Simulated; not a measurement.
Cost and result up the ladder for Cu(CNMe)Cl (C₂H₃ClCuN) (8 atoms). The state is a singlet with charge 0. Geometry: B3LYP-D4/def2-SVP.

Cartesian coordinates in Å:
```
C -0.1779 0.0350 0.8365
C 0.3590 -0.0702 -1.6871
Cl -0.9974 0.1949 4.6874
Cu -0.5590 0.1093 2.6267
N 0.0650 -0.0125 -0.3047
H 0.4491 -1.1193 -2.0071
H 1.3072 0.4501 -1.8902
H -0.4460 0.4127 -2.2614
```

The program on 2 threads of Arm Neoverse V1 on a shared host. Times are rough, and most runs start from the orbitals of an earlier one. ωB97X-V/def2-TZVP serves as the yardstick here, not as an exact answer. Differences are given only for rows in sets of like size (and for xTB, whose basis is part of the method), since another set adds its own error. Binding counts from free atoms at the same level (C triplet, Cl doublet, Cu doublet, N quartet, H doublet; other spins of the atoms weren't run), without zero-point energy or a counterpoise term.

Correlated methods freeze 17 core orbitals. The rows differ in basis, and correlated rows in double-zeta sets carry the largest basis error. No other spin state of charge 0 was run. Another isomer (singlet) lies 0.55 eV lower at PBE0-D4/def2-TZVP; other spin states weren't run for this one.

Correlated methods converge slowly with the basis, most of all in double-zeta sets.

```json
{"level": "PBE-D4/def2-SVP", "functions": "106", "wall time": "1.9 s", "binding energy per atom (eV)": "4.19", "difference from ωB97X-V/def2-TZVP (eV)": "–", "remarks": "–"}
{"level": "PBE0-D4/def2-SVP", "functions": "106", "wall time": "2.5 s", "binding energy per atom (eV)": "4.02", "difference from ωB97X-V/def2-TZVP (eV)": "–", "remarks": "–"}
{"level": "revPBE-D4/def2-TZVP", "functions": "193", "wall time": "3.6 s", "binding energy per atom (eV)": "3.97", "difference from ωB97X-V/def2-TZVP (eV)": "0.02", "remarks": "–"}
{"level": "PBE-D4/def2-TZVP (with forces)", "functions": "193", "wall time": "4.3 s", "binding energy per atom (eV)": "4.10", "difference from ωB97X-V/def2-TZVP (eV)": "0.15", "remarks": "–"}
{"level": "MP2/def2-TZVP", "functions": "193", "wall time": "4.5 s", "binding energy per atom (eV)": "3.92", "difference from ωB97X-V/def2-TZVP (eV)": "-0.02", "remarks": "test for broken spin undecided"}
{"level": "PBE0-D4/def2-TZVP", "functions": "193", "wall time": "5.5 s", "binding energy per atom (eV)": "3.95", "difference from ωB97X-V/def2-TZVP (eV)": "0.00", "remarks": "–"}
{"level": "r2SCAN-D4/def2-TZVP", "functions": "193", "wall time": "8 s", "binding energy per atom (eV)": "3.98", "difference from ωB97X-V/def2-TZVP (eV)": "0.03", "remarks": "–"}
{"level": "CCSD(T)/def2-SVP", "functions": "106", "wall time": "12 s", "binding energy per atom (eV)": "3.73", "difference from ωB97X-V/def2-TZVP (eV)": "–", "remarks": "–"}
{"level": "ωB97X-V/def2-TZVP", "functions": "193", "wall time": "14 s", "binding energy per atom (eV)": "3.95", "difference from ωB97X-V/def2-TZVP (eV)": "0.00", "remarks": "–"}
```
